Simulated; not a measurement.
Results of a calculation; reference values are marked as such.
All-electron atom: neutral francium in [Rn] 7s1 (the NIST ground configuration). Level of theory: non-relativistic Kohn-Sham, PBE, spin-unpolarised, spherical densities, point nucleus; relativity is left out, which matters for an element this heavy (a radial shooting solver on a logarithmic mesh with Libxc functionals).

Unscreened Slater integrals over Kohn-Sham orbitals (eV).

\begin{tabular}{lr}
integral & value \\ \hline
F0(7s,7s) & 3.9869 \\
F0(7s,6p) & 5.0174 \\
G1(7s,6p) & 0.30518 \\
F0(7s,6s) & 5.0753 \\
G0(7s,6s) & 0.15986 \\
F0(7s,5d) & 5.2419 \\
G2(7s,5d) & 0.10526 \\
F0(6p,6p) & 10.628 \\
F2(6p,6p) & 5.7835 \\
F0(6p,6s) & 11.371 \\
G1(6p,6s) & 7.6784 \\
F0(6p,5d) & 13.164 \\
F2(6p,5d) & 3.9789 \\
G1(6p,5d) & 1.1096 \\
G3(6p,5d) & 1.0635 \\
F0(6s,6s) & 12.340 \\
F0(6s,5d) & 14.925 \\
G2(6s,5d) & 1.7816 \\
F0(5d,5d) & 23.974 \\
F2(5d,5d) & 12.721 \\
F4(5d,5d) & 8.6246 \\
\end{tabular}

Run time: the calculation behind this took 0.13 s of wall time on one thread (processor not recorded).
